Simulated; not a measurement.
```yaml
crystal:
  periodic: [true, true, true]
  atoms:
    - {symbol: P, position_ang: [0.861096, 0.365345, -0.696567]}
    - {symbol: Si, position_ang: [-2.155562, -1.849582, -0.508423]}
    - {symbol: Si, position_ang: [-5.098151, 0.716298, -0.651060]}
    - {symbol: Si, position_ang: [-2.604213, 0.585423, 2.216574]}
    - {symbol: Si, position_ang: [-1.961199, 3.005191, -0.733595]}
    - {symbol: Si, position_ang: [0.696809, -4.434952, -0.734358]}
    - {symbol: Si, position_ang: [0.458522, -1.930213, 2.107722]}
    - {symbol: Si, position_ang: [3.559474, -1.980607, -0.684894]}
    - {symbol: Si, position_ang: [0.770489, 3.124941, 1.959674]}
    - {symbol: Si, position_ang: [3.767036, 0.763254, 1.832296]}
    - {symbol: Si, position_ang: [-3.776855, -0.802540, -1.862831]}
    - {symbol: Si, position_ang: [-0.790693, -3.092510, -1.965126]}
    - {symbol: Si, position_ang: [-0.914408, -0.438339, 0.919967]}
    - {symbol: Si, position_ang: [-0.367293, 1.789251, -1.982888]}
    - {symbol: Si, position_ang: [-3.608827, 2.006979, 0.629166]}
    - {symbol: Si, position_ang: [-0.698077, 4.420062, 0.660590]}
    - {symbol: Si, position_ang: [2.557482, -0.403036, -2.114469]}
    - {symbol: Si, position_ang: [1.981873, -3.073133, 0.696219]}
    - {symbol: Si, position_ang: [5.086403, -0.732256, 0.589068]}
    - {symbol: Si, position_ang: [2.116510, 1.831553, 0.531282]}
    - {symbol: H, position_ang: [-2.898590, -2.839662, 0.362615]}
    - {symbol: H, position_ang: [-6.027938, -0.034210, 0.270153]}
    - {symbol: H, position_ang: [-5.926275, 1.580848, -1.570114]}
    - {symbol: H, position_ang: [-3.656231, -0.367327, 2.743901]}
    - {symbol: H, position_ang: [-2.064297, 1.371597, 3.383388]}
    - {symbol: H, position_ang: [-2.663961, 3.866495, -1.763005]}
    - {symbol: H, position_ang: [-0.127907, -5.397097, 0.086869]}
    - {symbol: H, position_ang: [1.601290, -5.236909, -1.638805]}
    - {symbol: H, position_ang: [-0.384167, -3.034908, 2.704828]}
    - {symbol: H, position_ang: [1.177092, -1.251563, 3.246934]}
    - {symbol: H, position_ang: [4.266200, -3.057182, -1.474861]}
    - {symbol: H, position_ang: [0.069529, 2.236355, 2.948354]}
    - {symbol: H, position_ang: [1.717734, 4.018281, 2.725842]}
    - {symbol: H, position_ang: [3.083825, 0.032089, 2.956723]}
    - {symbol: H, position_ang: [4.585444, 1.882023, 2.430850]}
    - {symbol: H, position_ang: [-4.622489, -1.877893, -2.502101]}
    - {symbol: H, position_ang: [-3.086350, -0.049532, -2.971708]}
    - {symbol: H, position_ang: [-1.668845, -3.956353, -2.840052]}
    - {symbol: H, position_ang: [-0.036648, -2.155059, -2.873290]}
    - {symbol: H, position_ang: [-0.959092, 0.942490, -3.076849]}
    - {symbol: H, position_ang: [0.582700, 2.780829, -2.607820]}
    - {symbol: H, position_ang: [-4.327536, 3.176522, 1.263833]}
    - {symbol: H, position_ang: [-1.604047, 5.261631, 1.524554]}
    - {symbol: H, position_ang: [0.166873, 5.339704, -0.167455]}
    - {symbol: H, position_ang: [1.899852, -1.008816, -3.323258]}
    - {symbol: H, position_ang: [3.548492, 0.643953, -2.568188]}
    - {symbol: H, position_ang: [2.814541, -3.978418, 1.580062]}
    - {symbol: H, position_ang: [5.923171, -1.593670, 1.502329]}
    - {symbol: H, position_ang: [6.002311, 0.053585, -0.316726]}
    - {symbol: H, position_ang: [2.800406, 2.745268, -0.458347]}
basis:
  gaussian: {orbitals: def2-SVP, fitting: {mean_field: def2-universal-jkfit}}
magnetization: {spin_polarized: true, initial_magnetization: 1}
hamiltonian: {xc: {name: SPW92}}
output: {forces: true}
```

```sh
$ dft run in.yaml --threads 4 --pin off --events-out ev --progress --plain --max-ram 41984MiB --backend cuda --devices 0, --max-vram 37GiB
```

Shortened log:

```
Error: YAML parse error: error: line 2 column 3: crystal: missing field `lattice` (a structure is typed as `lattice` and `atoms`, a molecule's as `atoms` in Å alone, or read from a run's directory, `checkpoint`)
 --> <input>:2:3
  |
1 | crystal:
2 |   periodic: [true, true, true]
  |   ^ crystal: missing field `lattice` (a structure is typed as `lattice` and `atoms`, a molecule's as `atoms` in Å alone, or read from a run's directory, `checkpoint`)
3 |   atoms:
4 |     - {symbol: P, position_ang: [0.861096, 0.365345, -0.696567]}
  |
```

(1) What is wrong with this run?

Results:

(1) The species is marked periodic without a cell. The input was rejected before any iteration.

Run time: the run behind this (50 atoms in its input) lasted 0.05 s of wall time on one NVIDIA H100 GPU, with 4 threads of AMD EPYC 7R13. The host and GPU were shared with other jobs. The program was a development build.
